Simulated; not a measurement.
Results of a calculation; reference values are marked as such.
All-electron atom: Xe IV in [Kr] 4d10 5s1.5 5p3 4f0.5 (fractional occupations, a model configuration).

Code: a radial shooting solver on a logarithmic mesh with Libxc functionals. Model: Dirac Kohn-Sham, exchange-only PBE, spin-unpolarised, spherical densities, point nucleus; open shells fill j = l - 1/2 first.

Energy parts (eV):
total: -202574.541
kinetic: 215306.390
electron-nucleus: -491046.197
Hartree: 78153.329
exchange: -4988.063

Orbitals (lengths in bohr, moments of r in powers of bohr):
| orbital | occ. | eigenvalue (eV) | <r^2> | <r> |
|---|---|---|---|---|
| 1s1/2 | 2 | -34382.11 | 0.0009636 | 0.02665 |
| 2s1/2 | 2 | -5376.753 | 0.01543 | 0.1142 |
| 2p1/2 | 2 | -5053.509 | 0.01139 | 0.09620 |
| 2p3/2 | 4 | -4728.803 | 0.01267 | 0.1020 |
| 3s1/2 | 2 | -1125.351 | 0.1072 | 0.3061 |
| 3p1/2 | 2 | -991.0406 | 0.1020 | 0.2962 |
| 3p3/2 | 4 | -929.3627 | 0.1099 | 0.3078 |
| 3d3/2 | 4 | -693.0931 | 0.09193 | 0.2787 |
| 3d5/2 | 6 | -680.0538 | 0.09423 | 0.2824 |
| 4s1/2 | 2 | -229.2855 | 0.5801 | 0.7166 |
| 4p1/2 | 2 | -181.7424 | 0.6333 | 0.7456 |
| 4p3/2 | 4 | -169.4260 | 0.6812 | 0.7735 |
| 4d3/2 | 4 | -92.5170 | 0.8785 | 0.8680 |
| 4d5/2 | 6 | -90.5225 | 0.9001 | 0.8787 |
| 4f5/2 | 0.5 | -14.6181 | 5.896 | 2.111 |
| 4f7/2 | 0 | -14.5494 | 5.996 | 2.130 |
| 5s1/2 | 1.5 | -49.2549 | 3.443 | 1.752 |
| 5p1/2 | 2 | -37.2244 | 4.397 | 1.976 |
| 5p3/2 | 1 | -35.5390 | 4.720 | 2.048 |
| 5d3/2 | 0 | -19.8143 | 9.032 | 2.821 |
| 5d5/2 | 0 | -19.6379 | 9.199 | 2.848 |
| 5f5/2 | 0 | -8.2049 | 36.11 | 5.516 |
| 5f7/2 | 0 | -8.1814 | 36.32 | 5.530 |
| 6s1/2 | 0 | -18.2819 | 16.39 | 3.842 |
| 6p1/2 | 0 | -14.8731 | 21.07 | 4.350 |
| 6p3/2 | 0 | -14.4684 | 22.11 | 4.456 |

The highest occupied level is 4f5/2 at -14.618 eV. The configuration is held as typed, so some empty levels lie below it. The density falls to 0.001 e/bohr^3 at r = 3.76 bohr. Summed over all electrons, <r^2> = 37.59 bohr^2, which gives a Langevin (diamagnetic) susceptibility term of -29.8 x 10^-6 cm^3/mol.

Cost: the run behind this took 0.23 s of wall time on one thread (processor not recorded).
